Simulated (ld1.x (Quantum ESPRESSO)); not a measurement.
**Logarithmic derivatives: Cm, PAW**

curium, PAW, made with ld1.x (Quantum ESPRESSO) 7.5 (PBE, scalar-relativistic). Core [Xe] 4f14, reference 5d10 5f7 6s2 6p6 6d1 7s2 7p0. Waves: 6s (bound): rcut 2.00, rcutus 2.15 bohr; 7s (bound): rcut 2.00, rcutus 2.15 bohr; 6p (bound): rcut 2.20, rcutus 2.55 bohr; 7p (bound, empty): rcut 2.20, rcutus 2.55 bohr; 5d (bound): rcut 1.35, rcutus 1.45 bohr; 6d (bound): rcut 1.35, rcutus 1.45 bohr; 5f (bound): rcut 1.00, rcutus 1.35 bohr; 5f channel at 0.65 Ry: rcut 1.00, rcutus 1.35 bohr. Local part: all-electron potential smoothed inside 1.05 bohr (lloc = -1). Core correction: Bessel-smoothed model core inside 1.05 bohr. Augmentation charge: PSQ, inside the norm-conserving radii.

The phase is arctan(r·u′/u) with u = r·R(r), unwrapped; energies in Ry, scanned from -11 to 5 Ry. A pole is an energy at which the radial function vanishes at the test radius. The pseudo phase is shifted by a multiple of π to meet the all-electron one at the reference energy, and phase errors are pseudo minus all-electron; the curves can meet again beyond the range given. Levels narrower than the energy grid can be missing from the lists of poles.

| channel | radius (bohr) | reference energy (Ry) | poles, all-electron | poles, pseudo | unbroken range about the reference energy with phases within 0.05 rad | phase error 1 Ry above the reference energy (rad) |
| --- | --- | --- | --- | --- | --- | --- |
| s | 2.77 | -0.33 | -4.05, 3.12 | -4.05, 3.17 | the whole range | +0.001 |
| p | 2.77 | -0.08 | -1.59 | -1.59 | below 1.0 | +0.034 |
| d | 2.77 | -0.15 | 1.16 | 1.16 | below 3.8 | -0.000 |
| f | 2.77 | -0.50 | -0.40, 4.63 | -0.40, 4.62 | the whole range | +0.000 |

The ghost test of this file was not conclusive. Its overlap operator is not positive definite in a basis up to 400 Ry (lowest eigenvalue s -0.02, p -0.30), so the file is unfit for use: the generalised eigenproblem breaks down once the basis is large enough, and its test numbers describe a broken file.

Phases in the s channel:

```json
{"E (Ry)": "-11.00", "all-electron": "1.455", "pseudo": "1.455"}
{"E (Ry)": "-10.52", "all-electron": "1.452", "pseudo": "1.452"}
{"E (Ry)": "-10.04", "all-electron": "1.449", "pseudo": "1.449"}
{"E (Ry)": "-9.56", "all-electron": "1.445", "pseudo": "1.445"}
{"E (Ry)": "-9.08", "all-electron": "1.441", "pseudo": "1.441"}
{"E (Ry)": "-8.60", "all-electron": "1.437", "pseudo": "1.437"}
{"E (Ry)": "-8.12", "all-electron": "1.432", "pseudo": "1.432"}
{"E (Ry)": "-7.64", "all-electron": "1.426", "pseudo": "1.426"}
{"E (Ry)": "-7.16", "all-electron": "1.420", "pseudo": "1.420"}
{"E (Ry)": "-6.68", "all-electron": "1.413", "pseudo": "1.413"}
{"E (Ry)": "-6.20", "all-electron": "1.403", "pseudo": "1.404"}
{"E (Ry)": "-5.72", "all-electron": "1.392", "pseudo": "1.392"}
{"E (Ry)": "-5.24", "all-electron": "1.375", "pseudo": "1.375"}
{"E (Ry)": "-4.76", "all-electron": "1.344", "pseudo": "1.344"}
{"E (Ry)": "-4.28", "all-electron": "1.097", "pseudo": "1.097"}
{"E (Ry)": "-3.80", "all-electron": "-1.705", "pseudo": "-1.705"}
{"E (Ry)": "-3.32", "all-electron": "-1.762", "pseudo": "-1.762"}
{"E (Ry)": "-2.84", "all-electron": "-1.796", "pseudo": "-1.796"}
{"E (Ry)": "-2.36", "all-electron": "-1.832", "pseudo": "-1.832"}
{"E (Ry)": "-1.88", "all-electron": "-1.879", "pseudo": "-1.879"}
{"E (Ry)": "-1.40", "all-electron": "-1.949", "pseudo": "-1.949"}
{"E (Ry)": "-0.92", "all-electron": "-2.072", "pseudo": "-2.072"}
{"E (Ry)": "-0.44", "all-electron": "-2.338", "pseudo": "-2.338"}
{"E (Ry)": "0.04", "all-electron": "-3.042", "pseudo": "-3.042"}
{"E (Ry)": "0.52", "all-electron": "-3.962", "pseudo": "-3.961"}
{"E (Ry)": "1.00", "all-electron": "-4.350", "pseudo": "-4.349"}
{"E (Ry)": "1.48", "all-electron": "-4.512", "pseudo": "-4.511"}
{"E (Ry)": "1.96", "all-electron": "-4.600", "pseudo": "-4.598"}
{"E (Ry)": "2.44", "all-electron": "-4.656", "pseudo": "-4.654"}
{"E (Ry)": "2.92", "all-electron": "-4.697", "pseudo": "-4.695"}
{"E (Ry)": "3.40", "all-electron": "-4.731", "pseudo": "-4.728"}
{"E (Ry)": "3.88", "all-electron": "-4.761", "pseudo": "-4.756"}
{"E (Ry)": "4.36", "all-electron": "-4.791", "pseudo": "-4.784"}
{"E (Ry)": "4.84", "all-electron": "-4.823", "pseudo": "-4.813"}
```

Run time: the calculation behind this took 2.7 s of wall time on one thread (processor not recorded).
